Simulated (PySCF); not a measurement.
Removing the step error of a finite difference

System: C2H7BF2Si, singlet, at a GFN2-xTB geometry, atoms displaced at random by about 0.03 Å a coordinate. Level: HF/STO-3G, gradient (PySCF). Sums are taken with unrounded values, so a last digit can differ.

Central differences of the energy along y of atom 7 gave a gradient component of -0.002763 Eh/bohr at step 0.05 and -0.002643 Eh/bohr at step 0.2 (atomic units).

Q: Extrapolate to zero step.

A: The leading error of a symmetric difference goes as h², so A(h) = A0 + c h². Then c = (-0.002643 - (-0.002763))/(0.2² - 0.05²) = 0.00321 (atomic units) and A0 = -0.002763 - c × 0.05² = -0.002771 Eh/bohr. The analytic value from the same program and level is -0.002771 Eh/bohr: the smaller step missed it by 0.000008, the extrapolation by 0.000000.
